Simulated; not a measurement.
```xyz
13

C    -1.0183    0.9327    0.5093
C     0.2515    0.1216    0.2750
C     0.0359   -1.3613    0.5577
Ga    1.0635    0.4566   -1.5064
H    -1.8247    0.6175   -0.1607
H    -1.3881    0.8028    1.5334
H    -0.8617    2.0019    0.3467
H     1.0201    0.4894    0.9727
H    -0.3198   -1.5216    1.5825
H     0.9516   -1.9439    0.4300
H    -0.7179   -1.7913   -0.1098
H     0.8317    1.8309   -2.2446
H     1.9762   -0.6353   -2.1859
```

The species carries charge 0 and has multiplicity 1.

**Question.** List the ωB97M-V/def2-TZVPP orbital energies in eV (the Gaussian-basis code of the program). (An estimate is asked.)

**Answer.** The calculation gave: Occupied: -10153.19, -1256.72, -1110.92, -1110.80, -1110.78, -281.26, -281.12, -281.12, -154.04, -106.59, -106.26, -106.23, -25.69, -25.51, -25.51, -25.42, -25.35, -24.38, -21.80, -18.72, -15.46, -14.99, -13.75, -13.68, -13.13, -11.90, -11.80, -10.47, -9.35. Lowest empty: 0.20, 2.42, 3.14, 3.37, 3.49, 3.94, 4.77, 5.02.

Wall times of runs on this molecule (13 atoms): B97M-V/def2-TZVPP single point, 9 s; wB97M-V/def2-TZVPP single point, 12 s. They ran on 4 threads of Arm Neoverse V2. The hosts were shared, and the program was a development build.
